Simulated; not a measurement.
Bi XLI, configuration [Kr] 4d7 (the NIST ground configuration). Method: scalar-relativistic Kohn-Sham, PBEsol, spin-polarised, spherical densities, finite nucleus; open shells are filled with parallel spins first (spin-orbit coupling, left out, can overturn this in heavy ions); Fermi nuclear charge, rms radius 5.5211 fm; computed with a radial shooting solver on a logarithmic mesh with Libxc functionals.

Normalised radial functions P(r) = r R(r), r in bohr:

```
   r/bohr * 4d down, o 5s up (the largest magnitude, 1.89, reaches the edge; | marks zero, & curves that meet)
 0.001151                             * o
 0.001308                             *  o
 0.001487                             *  o
  0.00169                             *  o
 0.001921                             *  o
 0.002183                             *   o
 0.002461                             *   o
 0.002797                             *   o
 0.003179                             *   o
 0.003613                             *   o
 0.004107                             *    o
 0.004668                             *    o
 0.005305                             *    o
 0.006029                             *    o
 0.006853                             *    o
 0.007788                             *    o
 0.008852                             *    o
  0.01006                             *   o
  0.01143                             *   o
    0.013                             |* o
  0.01477                             |*o
  0.01679                             |&
  0.01908                             o*
  0.02169                           o | *
  0.02465                          o  | *
  0.02801                        o    |  *
  0.03184                       o     |   *
   0.0359                      o      |    *
   0.0408                     o       |     *
  0.04637                     o       |       *
   0.0527                      o      |         *
   0.0599                        o    |           *
  0.06808                           o |             *
  0.07737                             |o             *
  0.08794                             |    o           *
  0.09995                             |       o        *
   0.1136                             |         o     *
   0.1291                             |          o  *
   0.1467                             |        o*
   0.1668                             |    &
   0.1895                           *o|
   0.2154                    * o      |
   0.2448            *    o           |
   0.2783       *      o              |
   0.3163   *            o            |
   0.3595  *                   o      |
   0.4086    *                        |o
   0.4643        *                    |          o
   0.5236             *               |                  o
    0.595                  *          |                      o
   0.6763                      *      |                     o
   0.7686                          *  |                 o
   0.8736                           * |            o
   0.9929                            *|      o
    1.128                             *  o
    1.283                             *o
    1.458                             &
    1.657                             &
    1.883                             &
```

4d down: eigenvalue -1948.4 eV, 1 radial node at r = 0.183 bohr, <r> = 0.365 bohr, 90 % of the charge inside 0.532 bohr. 5s up (empty): eigenvalue -1357.1 eV, 4 radial nodes at r = 0.0183, 0.0735, 0.186, 0.401 bohr, <r> = 0.614 bohr, 90 % of the charge inside 0.852 bohr.

Run time: the run behind this needed 0.17 s on one thread (processor not recorded).
